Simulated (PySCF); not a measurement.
Work out the structure from these simulated measurements.

Formula: C11H15N.

| Quantity | Value |
| --- | --- |
| NMR, other nuclei | isotropic shieldings of nuclei other than C and H, by class: 184 (1 N) ppm [GIAO PBE0/pcSseg-1] |
| UV, first state | lowest singlet excitation: 4.65 eV (267 nm, f = 0.043) [TDDFT wB97X-D/def2-SVPD] |
| Polarisability | 137.4 au [wB97X-D/def2-SVPD] |
| Rotational structure | rotational constants A, B, C: 2.558, 0.534, 0.465 GHz [PBE0-D3(BJ)/def2-SVP] |
| UV, strongest line | among the 10 lowest singlet transitions: S8 at 6.73 eV (184 nm, f = 0.359) [TDDFT wB97X-D/def2-SVPD] |
| 13C NMR | chemical shifts (computed TMS as zero) by class: 153.1 (1 C), 134.7 (2 C), 120.1 (1 C), 114.3 (2 C), 42.8 (2 C), 24.2 (2 C), 20.3 (1 C) ppm [GIAO PBE0/pcSseg-1] |
| Dipole | 2.36 D [wB97X-D/def2-SVPD] |
| Couplings | largest of the computed one-bond spin–spin couplings (means over like bonds): 13C–1H +168.8, 13C–1H +163.8 (×2), 13C–1H +163.3 (×2), 13C–1H +141.6 (×4), 13C–1H +133.5 (×4), 13C–1H +133.5 (×2) Hz [B3LYP/pcJ-1, spin–dipole term left out] |

The electronic properties come from PySCF, for the isolated species, density fitting. Levels stand in brackets. One conformer (not necessarily the lowest) at the PBE0-D3(BJ)/def2-SVP geometry, without solvent, vibrations or thermal averaging. Each NMR value is the plain mean over a class of atoms that symmetry, rotation or inversion makes alike.

Problem. What is the compound? Reason from the data.

Solution. Numbering: `[cH:1]1[cH:2][cH:3][c:4]([N:5]2[CH2:6][CH2:7][CH2:8][CH2:9][CH2:10]2)[cH:11][cH:12]1`. Its formula, C11H15N, gives 5 degrees of unsaturation: 2 rings and 3 π bonds in the structure found (Kekulé form). 11 carbons fall into 7 classes; from least to most shielded: aromatic carbon bearing nitrogen [C4] (153.1 ppm), aromatic CH carbon [C2/C12] (134.7 ppm, 2 C), aromatic CH carbon [C1] (120.1 ppm), aromatic CH carbon [C3/C11] (114.3 ppm, 2 C), ring sp3 carbon bound to nitrogen [C6/C10] (42.8 ppm, 2 C), ring CH2 carbon [C7/C9] (24.2 ppm, 2 C), ring CH2 carbon [C8] (20.3 ppm). The other shieldings belong to: 184 ppm, aniline-type nitrogen [N5]. The couplings run between: +168.8 Hz, aromatic CH carbon [C1] and its hydrogen; +163.8 Hz, aromatic CH carbon [C3] and its hydrogen (with 1 like pair); +163.3 Hz, aromatic CH carbon [C2] and its hydrogen (with 1 like pair); +141.6 Hz, sp3 carbon bound to nitrogen [C6] and its hydrogen (with 3 like pairs); +133.5 Hz, ring CH2 carbon [C7] and its hydrogen (with 3 like pairs); +133.5 Hz, ring CH2 carbon [C8] and its hydrogen (with 1 like pair). By its constants the optimised geometry is an asymmetric top. Structure: `c1ccc(N2CCCCC2)cc1`. Computed isomers that give other values at the same levels: `CN1CCCCc2ccccc21` (rotational constant A: 1.446 GHz; this holds for the one conformer computed). The assignments are read from this structure; whether some other isomer fits the data as well wasn't checked.

Wall times with 27 atoms in the input: PBE0/pcSseg-1 NMR shielding, 25 s; TDDFT wB97X-D/def2-SVPD, 54 s; B3LYP/pcJ-1 indirect spin-spin coupling, 83 s; PBE0-D3(BJ)/def2-SVP geometry optimisation (2 runs), 1.8 to 1.9 min each. They ran on 2 threads of AMD EPYC 7B13 or AMD EPYC 9R45. The times give a sense of scale, and aren't a controlled comparison. The hosts were shared with other jobs.
